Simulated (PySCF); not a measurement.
Someone meant to run B3LYP/def2-SVP, IEF-PCM(water) run with PySCF on CH$_{5}$N, charge +1, doublet, geometry from GFN2-xTB (a state made from the parent by changing its charge; the spin is typed, not shown lowest).

Here is a job for PySCF.
```python
from pyscf import gto, scf, dft, solvent

mol = gto.Mole()
mol.atom = '''
    C    -0.669206    0.087840    0.002323
    N     0.687021   -0.111315   -0.014297
    H    -1.224626   -0.712518   -0.487897
    H    -0.942811    1.079228   -0.425973
    H    -1.045985    0.254503    1.037411
    H     1.100847   -0.931003   -0.447075
    H     1.318665    0.561957    0.409675
'''
mol.basis = 'def2-svp'
mol.charge = 1
mol.spin = 1
mol.verbose = 4
mol.build()

mf = dft.UKS(mol)
mf.xc = 'b3lyp'
mf = mf.PCM()
mf.with_solvent.method = 'IEF-PCM'
mf.with_solvent.eps = 'water'
mf.kernel()
```

It wrote (shortened):

```
level_shift factor = 0
DIIS = <class 'pyscf.scf.diis.CDIIS'>
diis_start_cycle = 1
diis_space = 8
diis_damp = 0
SCF conv_tol = 1e-09
SCF conv_tol_grad = None
SCF max_cycles = 50
direct_scf = True
direct_scf_tol = 1e-13
number electrons alpha = 9  beta = 8
XC library pyscf.dft.libxc version 7.1.2
    S. Lehtola, C. Steigemann, M. J. T. Oliveira, and M. A. L. Marques,  SoftwareX 7, 1–5 (2018)
XC functionals = b3lyp
    P. J. Stephens, F. J. Devlin, C. F. Chabalowski, and M. J. Frisch,  J. Phys. Chem. 98, 11623 (1994)
radial grids:
    Treutler-Ahlrichs [JCP 102, 346 (1995); DOI:10.1063/1.469408] (M4) radial grids

becke partition: Becke, JCP 88, 2547 (1988); DOI:10.1063/1.454033
pruning grids: <function nwchem_prune>
grids dens level: 3
symmetrized grids: False
atomic radii adjust function: <function treutler_atomic_radii_adjust>
small_rho_cutoff = 0
******** <class 'pyscf.solvent.pcm.PCM'> (In testing) ********

WARN: PCM is an experimental feature. It is still in testing.
Features and APIs may be changed in the future.

lebedev_order = 29 (302 grids per sphere)
eps = water
frozen = False
Set gradient conv threshold to 3.16228e-05
tot grids = 77064
Traceback (most recent call last):
  File "input.py", line 24, in <module>
  File "<string>", line 2, in kernel
  File "site-packages/pyscf/scf/hf.py", line 2099, in scf
  File "site-packages/pyscf/scf/hf.py", line 132, in kernel
  File "site-packages/pyscf/solvent/_attach_solvent.py", line 88, in get_veff
  File "site-packages/pyscf/solvent/ddcosmo.py", line 764, in kernel
  File "site-packages/pyscf/solvent/pcm.py", line 470, in _get_vind
  File "site-packages/pyscf/solvent/pcm.py", line 433, in build
TypeError: unsupported operand type(s) for -: 'str' and 'float'
```

### Question
Find the mistake and give the fix.

### Answer
Eps was given the solvent's name. The program stops before any SCF cycle: `TypeError: unsupported operand type(s) for -: 'str' and 'float'`. Mend: 78.3553.
```diff
 mf.with_solvent.method = 'IEF-PCM'
-mf.with_solvent.eps = 'water'
+mf.with_solvent.eps = 78.3553
 mf.kernel()
```
The mended run converges to -95.57665 Eh.
